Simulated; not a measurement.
[WS(OMe)4]- (C₄H₁₂O₄SW⁻), 22 atoms. Hardware: 4 threads of Arm Neoverse V1 on a shared host.

In the def2 sets W takes a core potential; there is no spin–orbit coupling. Correlated methods freeze 13 core orbitals; core or outer-core shells of W are correlated, in sets that lack core-valence functions.

Problem. How many basis functions does each of these runs have, and roughly what does it cost? PBE-D4/def2-SVP, charge -1 doublet, energy, from earlier orbitals; BHLYP-D4/def2-TZVPD, charge 0 singlet at the geometry of the charge -1 doublet, energy, from earlier orbitals; PBE0-D4/def2-SVP, charge 0 triplet at the geometry of the charge -1 doublet, energy; LDA (SPW92)/def2-SVP, charge -1 doublet, energy, from earlier orbitals; r2SCAN-D4/def2-SVP, charge -1 doublet, energy and forces, from earlier orbitals; PBE-D4/def2-SVP, charge 0 triplet at the geometry of the charge -1 doublet, energy, from earlier orbitals; PBE-D4/def2-SVP, charge -1 doublet, energy with a search over starts; BHLYP-D4/def2-SVP, charge 0 triplet at the geometry of the charge -1 doublet, energy, from earlier orbitals; PBE-D4/def2-SVPD, charge -1 doublet, energy, from earlier orbitals; PBE-D4/def2-SVP, charge -1 doublet, relaxation, 22 steps; PBE0-D4/def2-SVPD, charge -1 doublet, energy, from earlier orbitals; MP2/def2-SVPD, charge -1 doublet, energy, from earlier orbitals.

Solution. Other jobs shared the machine, so times can vary by a factor of up to 3. A dash marks memory too small to be measured apart from the calling script's.

```csv
run,functions,fitting or Cholesky vectors,wall time,peak host memory (GiB)
"LDA (SPW92)/def2-SVP, charge -1 doublet, energy, from earlier orbitals",222,2412,4.8 s,–
"PBE-D4/def2-SVP, charge -1 doublet, energy, from earlier orbitals",222,2412,9.5 s,–
"PBE-D4/def2-SVP, charge 0 triplet at the geometry of the charge -1 doublet, energy, from earlier orbitals",222,2412,16 s,–
"PBE-D4/def2-SVP, charge -1 doublet, energy with a search over starts",222,2412,17 s,–
"PBE-D4/def2-SVPD, charge -1 doublet, energy, from earlier orbitals",330,2770,21 s,0.87
"r2SCAN-D4/def2-SVP, charge -1 doublet, energy and forces, from earlier orbitals",222,2412,25 s,0.61
"PBE0-D4/def2-SVP, charge 0 triplet at the geometry of the charge -1 doublet, energy",222,2203,35 s,1.3
"BHLYP-D4/def2-SVP, charge 0 triplet at the geometry of the charge -1 doublet, energy, from earlier orbitals",222,2203,39 s,1.2
"MP2/def2-SVPD, charge -1 doublet, energy, from earlier orbitals",330,3209,50 s,2.2
"PBE0-D4/def2-SVPD, charge -1 doublet, energy, from earlier orbitals",330,2815,50 s,2.1
"BHLYP-D4/def2-TZVPD, charge 0 singlet at the geometry of the charge -1 doublet, energy, from earlier orbitals",505,3176,56 s,3.1
"PBE-D4/def2-SVP, charge -1 doublet, relaxation, 22 steps",222,2412,2.5 min,–
```
